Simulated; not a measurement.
`[F][Ga]([F])[CH2][SeH]` + H–F → `[F][Ga]([F])[F]` + `C[SeH]` at 700 K and 1 bar (ligand exchange at a Ga–C bond).

Program: an electronic-structure code. Geometries: PBE0-D4/def2-TZVP. ΔE: electronic, gas phase. CBS: MP2 limit from def2 TZ/QZ plus the TZ coupled-cluster correction, frozen cores. This one scheme is used for every species. For Ga, Se outer-core shells are correlated without core-valence functions, which leaves a few kJ/mol of doubt a bond. Scalar relativity is left out up to krypton. Each species was taken in one conformer, which may not be the lowest.

| species | CCSD(T)/CBS energy (Eh) | H − E (kJ/mol) | S (J/(mol·K)) |
| --- | --- | --- | --- |
| `[F][Ga]([F])[CH2][SeH]` | -4564.17604 | 177.0 | 491.3 |
| H–F | -100.39570 | 45.2 | 198.5 |
| `[F][Ga]([F])[F]` | -2223.43412 | 61.6 | 355.2 |
| `C[SeH]` | -2441.15625 | 157.6 | 325.3 |

H − E and S are ideal-gas, rigid-rotor, harmonic terms from PBE0-D4/def2-TZVP, for one conformer and one mirror image of each species. 1 Eh = 2625.50 kJ/mol, R = 8.31446 J/(mol·K).

**Question.** By hand: ΔE, ΔH, ΔS and ΔG.

**Answer.** ΔE = (-2223.43412) + (-2441.15625) − (-4564.17604) − (-100.39570) = -0.01863 Eh = -48.9 kJ/mol. Δ(H − E) = 61.6 + 157.6 − 177.0 − 45.2 = -3.0, so ΔH = -51.9 kJ/mol. ΔS = 355.2 + 325.3 − 491.3 − 198.5 = -9.3 J/(mol·K). ΔG = -51.9 − 700 × (-9.3)/1000 = -45.4 kJ/mol.

**Question.** By hand: the equilibrium constant, and the temperature at which ΔG would vanish if ΔH and ΔS stayed fixed.

**Answer.** log₁₀ K = −ΔG/(RT ln 10) = 3.4. ΔG = 0 at ΔH/ΔS = 5581 K, far beyond where these terms or the molecules hold.

The number of gas molecules stays the same, so ΔS is small and ΔH decides. A doubt of 5 kJ/mol in ΔE shifts log₁₀ K by 0.4 here. Other conformers and mirror images would add mixing entropy, several J/(mol·K) or more a flexible species. Modes under 60 cm⁻¹, often nearly free rotors, make the harmonic entropy too high. These are equilibria of isolated gas molecules and say nothing of rates. Largest T1 diagnostic: 0.015 (customary marks: 0.02 for closed shells, 0.045 for open ones).

Wall-clock times of runs on species here (2 to 8 atoms): PBE0-D4/def2-TZVP relaxation (4 runs), 0.76 s to 1.8 min each; PBE0-D4/def2-TZVP vibrational analysis (4 runs), 1.2 s to 3.2 min each. They ran on 2 to 4 threads of Arm Neoverse V2 (where recorded). Some hosts were shared with other jobs. The program was a development build.
